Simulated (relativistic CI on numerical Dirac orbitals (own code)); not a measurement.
# Electric-dipole lines of Mc LIX

Method of calculation: Dirac-Coulomb-Breit CI, separate exchange-only KLI orbitals for each configuration, model QED (radiative potential, 1s self-energy scaled to tabulated hydrogen-like ionisation energies up to Z = 110 and extrapolated), unscaled Slater integrals (own radial code, finite nucleus).

CI space (outside the closed core [Ar] 3d10): 4s2 4p6 4d10 4f11, 4s2 4p6 4d9 4f12, 4s2 4p6 4d8 4f13, 4s2 4p6 4d10 4f10 5s, 4s2 4p6 4d10 4f9 5s2, 4s2 4p5 4d10 4f12, 4s2 4p6 4d10 4f10 5p, 4s2 4p6 4d10 4f9 5s 5p, 4s2 4p6 4d9 4f11 5s, 4s2 4p6 4d9 4f10 5s2, 4s2 4p4 4d10 4f13, 4s2 4p6 4d10 4f10 5d, 4s2 4p6 4d10 4f9 5p2, 4s 4p6 4d10 4f12, 4s2 4p5 4d9 4f13, 4s2 4p6 4d10 4f10 6s, 4p6 4d10 4f13, 4s 4p6 4d9 4f13, 4s 4p5 4d10 4f13, 4s 4p6 4d10 4f11 5s, 4p6 4d10 4f12 5s, 4p6 4d10 4f12 5p, 4p6 4d10 4f11 5s2. Levels of other configurations are missing.

```tsv
λ vac (Å)	Lower	Upper	A (s⁻¹)	E lower (Ry)	E upper (Ry)
18.733	4s2 4p6 4d10 4f11 4I°_13/2 [7]	4s2 4p6 4d9 4f12 2I_13/2 [380]	1.89e+12	3.1773	51.8211
18.830	4s2 4p6 4d10 4f11 2H°_11/2 [9]	4s2 4p6 4d9 4f12 4F_9/2 [384]	2.07e+12	3.7335	52.1290
18.846	4s2 4p6 4d10 4f11 2I°_13/2 [16]	4s2 4p6 4d9 4f12 2H_11/2 [399]	8.57e+12	4.3414	52.6936
18.859	4s2 4p6 4d10 4f11 4I°_13/2 [7]	4s2 4p6 4d9 4f12 4H_11/2 [376]	4.24e+12	3.1773	51.4973
18.923	4s2 4p6 4d10 4f11 2I°_11/2 [17]	4s2 4p6 4d9 4f12 2G_9/2 [395]	5.90e+12	4.4119	52.5683
18.950	4s2 4p6 4d10 4f11 2H°_9/2 [8]	4s2 4p6 4d9 4f12 2G_7/2 [379]	3.80e+12	3.6187	51.7071
18.987	4s2 4p6 4d10 4f11 2K°_15/2 [11]	4s2 4p6 4d9 4f12 2I_13/2 [380]	7.10e+12	3.8263	51.8211
19.014	4s2 4p6 4d10 4f11 4F°_7/2 [10]	4s2 4p6 4d9 4f12 2G_7/2 [379]	2.82e+12	3.7804	51.7071
19.079	4s2 4p6 4d10 4f11 2H°_11/2 [9]	4s2 4p6 4d9 4f12 4H_11/2 [376]	2.99e+12	3.7335	51.4973
21.911	4s2 4p6 4d10 4f11 4I°_15/2 [1]	4s2 4p6 4d9 4f12 4H_13/2 [91]	8.87e+12	0.0000	41.5898
21.993	4s2 4p6 4d10 4f11 4I°_13/2 [7]	4s2 4p6 4d9 4f12 2I_13/2 [172]	9.43e+11	3.1773	44.6108
21.995	4s2 4p6 4d10 4f11 2H°_11/2 [3]	4s2 4p6 4d9 4f12 2G_9/2 [112]	6.80e+12	0.6622	42.0929
22.165	4s2 4p6 4d10 4f11 2H°_9/2 [8]	4s2 4p6 4d9 4f12 2G_7/2 [182]	3.05e+12	3.6187	44.7320
22.196	4s2 4p6 4d10 4f11 2K°_15/2 [11]	4s2 4p6 4d9 4f12 2K_15/2 [191]	8.73e+11	3.8263	44.8818
22.222	4s2 4p6 4d10 4f11 4I°_13/2 [7]	4s2 4p6 4d9 4f12 4H_11/2 [159]	4.79e+12	3.1773	44.1850
22.224	4s2 4p6 4d10 4f11 4G°_9/2 [13]	4s2 4p6 4d9 4f12 4F_7/2 [203]	4.26e+12	4.0800	45.0842
22.244	4s2 4p6 4d10 4f11 2H°_11/2 [9]	4s2 4p6 4d9 4f12 4F_9/2 [179]	4.82e+12	3.7335	44.6999
22.252	4s2 4p6 4d10 4f11 2G°_9/2 [2]	4s2 4p6 4d9 4f12 2F_7/2 [86]	6.04e+12	0.4535	41.4047
22.256	4s2 4p6 4d10 4f11 2F°_7/2 [6]	4s2 4p6 4d9 4f12 2D_5/2 [128]	5.99e+12	1.7108	42.6552
22.292	4s2 4p6 4d10 4f11 2I°_11/2 [17]	4s2 4p6 4d9 4f12 2H_9/2 [209]	3.05e+12	4.4119	45.2898
22.296	4s2 4p6 4d10 4f11 4F°_7/2 [10]	4s2 4p6 4d9 4f12 2F_5/2 [174]	3.08e+12	3.7804	44.6520
22.315	4s2 4p6 4d10 4f11 2D°_5/2 [5]	4s2 4p6 4d9 4f12 2P_3/2 [115]	5.13e+12	1.3689	42.2057
22.343	4s2 4p6 4d10 4f11 2K°_15/2 [11]	4s2 4p6 4d9 4f12 2I_13/2 [172]	5.00e+12	3.8263	44.6108
22.354	4s2 4p6 4d10 4f11 4D°_7/2 [21]	4s2 4p6 4d9 4f12 4P_5/2 [213]	6.18e+12	4.6118	45.3768
22.408	4s2 4p6 4d10 4f11 2D°_5/2 [14]	4s2 4p6 4d9 4f12 2P_3/2 [185]	3.77e+12	4.1364	44.8034
22.435	4s2 4p6 4d10 4f11 2I°_13/2 [16]	4s2 4p6 4d9 4f12 2I_11/2 [195]	3.05e+12	4.3414	44.9593
22.527	4s2 4p6 4d10 4f11 2H°_11/2 [9]	4s2 4p6 4d9 4f12 4H_11/2 [159]	1.13e+12	3.7335	44.1850
22.559	4s2 4p6 4d10 4f11 2L°_17/2 [18]	4s2 4p6 4d9 4f12 2K_15/2 [191]	4.13e+12	4.4870	44.8818
22.564	4s2 4p6 4d10 4f11 2G°_9/2 [2]	4s2 4p6 4d9 4f12 2G_9/2 [70]	4.54e+12	0.4535	40.8385
22.566	4s2 4p6 4d10 4f11 2F°_7/2 [6]	4s2 4p6 4d9 4f12 2G_9/2 [112]	9.12e+11	1.7108	42.0929
22.655	4s2 4p6 4d10 4f11 2F°_7/2 [6]	4s2 4p6 4d9 4f12 2F_7/2 [104]	3.16e+12	1.7108	41.9337
22.686	4s2 4p6 4d10 4f11 4I°_11/2 [25]	4s2 4p6 4d9 4f12 2H_9/2 [251]	2.45e+12	6.5943	46.7622
22.757	4s2 4p6 4d10 4f11 2P°_3/2 [4]	4s2 4p6 4d9 4f12 2P_3/2 [69]	3.12e+12	0.7587	40.8024
22.905	4s2 4p6 4d10 4f11 2H°_11/2 [3]	4s2 4p6 4d9 4f12 2H_11/2 [65]	3.65e+12	0.6622	40.4466
22.922	4s2 4p6 4d10 4f11 2K°_13/2 [30]	4s2 4p6 4d9 4f12 2H_11/2 [256]	2.09e+12	7.3251	47.0808
22.960	4s2 4p6 4d10 4f11 4I°_15/2 [1]	4s2 4p6 4d9 4f12 4I_15/2 [60]	2.99e+12	0.0000	39.6902
22.989	4s2 4p6 4d10 4f11 2L°_15/2 [31]	4s2 4p6 4d9 4f12 4K_13/2 [263]	2.22e+12	7.6560	47.2958
23.005	4s2 4p6 4d10 4f11 2L°_17/2 [18]	4s2 4p6 4d9 4f12 2L_17/2 [156]	1.19e+12	4.4870	44.0985
23.149	4s2 4p6 4d10 4f11 4I°_13/2 [7]	4s2 4p6 4d9 4f12 2I_13/2 [122]	1.04e+12	3.1773	42.5418
23.156	4s2 4p6 4d10 4f11 2I°_13/2 [16]	4s2 4p6 4d9 4f12 2I_13/2 [145]	2.27e+12	4.3414	43.6948
23.228	4s2 4p6 4d10 4f11 2H°_9/2 [8]	4s2 4p6 4d9 4f12 4G_9/2 [132]	1.51e+12	3.6187	42.8507
23.446	4s2 4p6 4d10 4f11 2P°_3/2 [4]	4s2 4p6 4d9 4f12 2D_5/2 [59]	1.65e+12	0.7587	39.6252
23.465	4s2 4p6 4d10 4f11 2K°_15/2 [11]	4s2 4p6 4d9 4f12 4K_15/2 [129]	7.14e+11	3.8263	42.6616
23.531	4s2 4p6 4d10 4f11 2D°_5/2 [5]	4s2 4p6 4d9 4f12 2F_7/2 [62]	1.28e+12	1.3689	40.0951
23.639	4s2 4p6 4d10 4f11 2G°_9/2 [2]	4s2 4p6 4d9 4f12 4G_11/2 [55]	7.27e+11	0.4535	39.0035
```

Terms are leading LS components. Brackets give the number of a level in order of energy, since labels repeat. The list gives strong lines, with weight on those to low levels, without lines whose two gauges differ by over a factor of 2.5, among the lowest 400 of 9927 levels, so that lines to higher ones, which can be the strongest, are missing. Levels whose partners in the same complex of configurations lie outside the list can be far off, and so can their lines. Rates are taken at the computed energies, electric ones in the length gauge.

At this charge energies of transitions that change n are usually good to better than 1 %, and those within a shell (Δn = 0) to a few per cent.

LS names give the leading component of a level, which can be under half, so a name can repeat, a term be missing and a line seem to break the LS rules.

Time and hardware: the calculation behind this took 18 s of wall time on one thread (processor not recorded).
